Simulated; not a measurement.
Reactions of `N[SiH2][GaH2]`.

Isolated molecules relaxed with PBE0-D4/def2-TZVP; ΔE leaves out vibrations. CBS: MP2 limit from def2 TZ/QZ plus the TZ coupled-cluster correction, frozen cores. This one scheme is used for every species. Functionals use def2-TZVPP. B3LYP here is the variant with VWN-RPA as its local correlation; programs differ in this. For Ga, Sc, Se outer-core shells are correlated without core-valence functions, which leaves a few kJ/mol of doubt a bond. Scalar relativity is left out up to krypton. One conformer a species, not always the lowest. Close contacts that the SMILES don't draw, and that count in the energies: Ga···S 2.70 Å in `N[SiH](S)[GaH2]`; Ga···S 2.53 Å in `S[PH][GaH2]`.

| reaction | B3LYP-D4 (eV) | CCSD(T)/CBS(def2) (eV) |
| --- | --- | --- |
| `N[SiH2][GaH2]` + `C=C=N` → `N=C=[CH][GaH2]` + `N[SiH3]` | -0.30 | -0.35 |
| `N[SiH2][GaH2]` + `CC(N)S` → `N[SiH](S)[GaH2]` + `CCN` | -1.23 | -1.25 |
| `N[SiH2][GaH2]` + NH₃ → `[NH2][GaH2]` + `N[SiH3]` | -0.44 | -0.50 |
| `N[SiH2][GaH2]` + `C[SeH]` → `C[Se][GaH2]` + `N[SiH3]` | -1.09 | -1.13 |
| `N[SiH2][GaH2]` + `[CH3][AlH][OH]` → `[CH3][AlH][O][SiH2][GaH2]` + NH₃ | -0.67 | -0.65 |
| `N[SiH2][GaH2]` + `CCF` → `N[SiH2]CCF` + `[GaH3]` | 0.20 | 0.18 |
| `N[SiH2][GaH2]` + `CNCN` → `NCN[SiH2]N` + `[CH3][GaH2]` | -1.15 | -1.24 |
| `N[SiH2][GaH2]` + `[CH3][Sc]([OH])[OH]` → `C[SiH2][GaH2]` + `[NH2][Sc]([OH])[OH]` | -0.87 | -0.81 |
| `N[SiH2][GaH2]` + `PS` → `S[PH][GaH2]` + `N[SiH3]` | -0.49 | -0.60 |
| `N[SiH2][GaH2]` → `[NH2][GaH2]` + `[SiH2]` | 2.39 | 2.37 |

Largest T1 diagnostic: 0.016, for `[NH2][Sc]([OH])[OH]`.

Wall times of runs on species here (3 to 14 atoms): PBE0-D4/def2-TZVPP single point (25 runs), 0.25 to 7 s each on 2 to 4 threads, plus one NVIDIA H100 GPU for one of the runs; PBE0-D4/def2-TZVP vibrational analysis (23 runs), 0.9 s to 3.2 min each on 2 to 4 threads, plus one NVIDIA H100 GPU for 2 of the runs. They ran on various AMD EPYC and Arm Neoverse processors (where recorded). Some hosts and some GPUs were shared, so the times are rough. The program was a development build.
